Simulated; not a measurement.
Input file for CH₆Cl₂Si₂, SMILES `C[Si]([SiH3])(Cl)Cl`:

```yaml
crystal:
  periodic: [false, false, false]
  atoms:
    - {symbol: C, position_ang: [-1.719274, 0.244832, 0.304860]}
    - {symbol: Si, position_ang: [-0.094281, 0.459348, -0.561875]}
    - {symbol: Si, position_ang: [1.702935, -0.737363, 0.332075]}
    - {symbol: Cl, position_ang: [-0.320746, -0.115065, -2.528136]}
    - {symbol: Cl, position_ang: [0.402348, 2.459369, -0.535417]}
    - {symbol: H, position_ang: [-2.023094, -0.804314, 0.283259]}
    - {symbol: H, position_ang: [-1.637723, 0.567590, 1.345368]}
    - {symbol: H, position_ang: [-2.489251, 0.842593, -0.187880]}
    - {symbol: H, position_ang: [1.925271, -0.320386, 1.742331]}
    - {symbol: H, position_ang: [2.921267, -0.460960, -0.470041]}
    - {symbol: H, position_ang: [1.397946, -2.192641, 0.296156]}
basis:
  gaussian: {orbitals: def2-SVP}
correlation: {method: ccsd_t}
```

```sh
$ dft run in.yaml --threads 4 --pin off --events-out ev --progress --plain
```

The program prints (abridged):

```
Functional definition: HF
1107 factors; integrals over basis functions are off by at most 1.2e-3 eV
mean field evaluation 1: about -41844.4777 eV, gradient 2.6e1 eV
mean field evaluation 2: about -41844.4801 eV, gradient 2.6e1 eV
mean field evaluation 4: about -41846.7324 eV, gradient 2.6e0 eV
mean field evaluation 8: about -41846.7644 eV, gradient 6.8e-5 eV
mean field -41846.76435582 eV, -1537.8402253206 hartree, gradient 1.9e-6 eV, S^2 0.000000; 0 other end points of the search recorded, 0 dependent functions left out
21 core orbitals not correlated: weight in the atoms' cores, before any rotation towards them, 1.000 or more for the frozen orbitals, at most 0.000 for the correlated occupied ones
reference -41846.76435582 eV, -1537.8402253206 hartree; 16, 16 occupied and 79, 79 virtual orbitals, 1107 factors
second order -16.44852382 eV of doubles, -0.00000000 eV of singles
cycle   1  -17.81427255 eV  change    -1.4e0 eV  update   9.0e-2
cycle   2  -18.28467430 eV  change   -4.7e-1 eV  update   2.7e-2
cycle   3  -18.34533452 eV  change   -6.1e-2 eV  update   1.0e-2
cycle   4  -18.34298840 eV  change    2.3e-3 eV  update   2.7e-3
cycle   5  -18.34203642 eV  change    9.5e-4 eV  update   7.7e-4
cycle   6  -18.34185305 eV  change    1.8e-4 eV  update   2.3e-4
cycle   7  -18.34183455 eV  change    1.9e-5 eV  update   6.7e-5
cycle   8  -18.34184966 eV  change   -1.5e-5 eV  update   2.0e-5
perturbative correction -0.46404573 eV, -0.0170533660 hartree
Total energy: -41865.57025121 eV, -1538.5313292291 hartree
```

Hardware: 4 threads of a server CPU on a shared host. Wall time 5.5 s, peak host memory 0.5 GiB.

The correlation energy is -18.806 eV, 2.5 % of it from (T); the T1 diagnostic reads 0.0098.
